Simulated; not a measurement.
Ionisation ladder of francium, from Fr XXIII to Fr XLIV. Each ion is in the ground configuration listed by NIST, and IE = E(next ion) - E(this ion). All-electron calculation, Dirac Kohn-Sham, BLYP, spin-unpolarised, spherical densities, finite nucleus; open shells fill j = l - 1/2 first; Fermi nuclear charge, rms radius 5.6951 fm. Program: a radial shooting solver on a logarithmic mesh with Libxc functionals.

species              configuration  E (hartree)  IE, Delta-SCF (eV)  -e(HOMO) (eV)   HOMO  <r> HOMO (bohr)  IE, NIST (eV)    kind  error (eV)
Fr XXIII    [Kr] 4d10 4f14 5s2 5p3  -24135.1522              599.95         585.32  5p3/2            0.776            620  theory       -20.1
Fr XXIV     [Kr] 4d10 4f14 5s2 5p2  -24113.1045              678.18         662.32  5p1/2            0.716            690  theory       -11.8
Fr XXV      [Kr] 4d10 4f14 5s2 5p1  -24088.1819              710.08         694.09  5p1/2            0.710            720  theory        -9.9
Fr XXVI         [Kr] 4d10 4f14 5s2  -24062.0870              799.35         782.81  5s1/2            0.686            810  theory       -10.7
Fr XXVII        [Kr] 4d10 4f14 5s1  -24032.7114              832.63         815.92  5s1/2            0.681            850  theory       -17.4
Fr XXVIII           [Kr] 4d10 4f14  -24002.1127              959.76         932.02  4f7/2            0.380            910  theory       +49.8
Fr XXIX             [Kr] 4d10 4f13  -23966.8422              1016.0         987.69  4f7/2            0.375            980  theory       +36.0
Fr XXX              [Kr] 4d10 4f12  -23929.5045              1073.4         1044.5  4f7/2            0.371           1040  theory       +33.4
Fr XXXI             [Kr] 4d10 4f11  -23890.0576              1131.9         1102.5  4f7/2            0.366           1110  theory       +21.9
Fr XXXII            [Kr] 4d10 4f10  -23848.4602              1191.6         1161.6  4f7/2            0.362           1180  theory       +11.6
Fr XXXIII            [Kr] 4d10 4f9  -23804.6713              1252.3         1221.7  4f7/2            0.357           1250  theory        +2.3
Fr XXXIV             [Kr] 4d10 4f8  -23758.6505              1314.1         1283.0  4f7/2            0.353           1320  theory        -5.9
Fr XXXV              [Kr] 4d10 4f7  -23710.3580              1377.0         1345.4  4f7/2            0.349           1380  theory        -3.0
Fr XXXVI             [Kr] 4d10 4f6  -23659.7542              1451.6         1419.1  4f5/2            0.342           1460  theory        -8.4
Fr XXXVII            [Kr] 4d10 4f5  -23606.4101              1517.1         1484.2  4f5/2            0.338           1530  theory       -12.9
Fr XXXVIII           [Kr] 4d10 4f4  -23550.6564              1583.8         1550.3  4f5/2            0.334           1600  theory       -16.2
Fr XXXIX             [Kr] 4d10 4f3  -23492.4544              1651.4         1617.4  4f5/2            0.331           1670  theory       -18.6
Fr XL                [Kr] 4d10 4f2  -23431.7657              1720.1         1685.6  4f5/2            0.327           1740  theory       -19.9
Fr XLI               [Kr] 4d10 4f1  -23368.5521              1789.9         1754.8  4f5/2            0.324           1810  theory       -20.1
Fr XLII                  [Kr] 4d10  -23302.7760              2120.1         2087.6  4d5/2            0.349           2119  theory        +1.1
Fr XLIII                  [Kr] 4d9  -23224.8627              2185.6         2152.7  4d5/2            0.347           2182  theory        +3.6
Fr XLIV                   [Kr] 4d8  -23144.5452              2251.6         2218.5  4d5/2            0.345           2247  theory        +4.6

Reference values: NIST Atomic Spectra Database (exp. = measured, semi-emp. = semi-empirical, theory = theoretical value adopted there). The ionisation energy per charge of the ion left behind rises most, in proportion, at Fr XLII ([Kr] 4d10), from 43.655 to 50.479 eV. Spin polarisation and multiplet splitting are left out, so open shells lie too high by an amount that depends on their filling.

Beside tabulated values, note that spin-unpolarised runs miss the spin-polarisation part of the exchange energy of open shells.

Time and hardware: 23 timed runs behind this took 0.13 to 0.18 s of wall time each (median 0.16 s), on one thread (processor not recorded).
